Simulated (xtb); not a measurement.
Input for xtb:
```
$ xtb mol.xyz --gfn 2 --alpb ether --json

# file mol.xyz
6

C     -0.05927499     1.15601846     0.01107955
S     -0.04290118    -0.66526221    -0.00699584
H      1.28189339    -0.79710439     0.00234827
H     -1.10311348     1.45230554     0.00564055
H      0.42444570     1.51749985     0.91319673
H      0.43884321     1.53538357    -0.87572948
```

Question: Predict the partial charges in atom order from GFN2-xTB with ALPB(ether) (xtb).

Answer: C1 -0.05, S2 -0.33, H3 0.19, H4 0.06, H5 0.06, H6 0.06

Question: What total energy does GFN2-xTB with ALPB(ether) give?

Answer: -7.4176 Eh
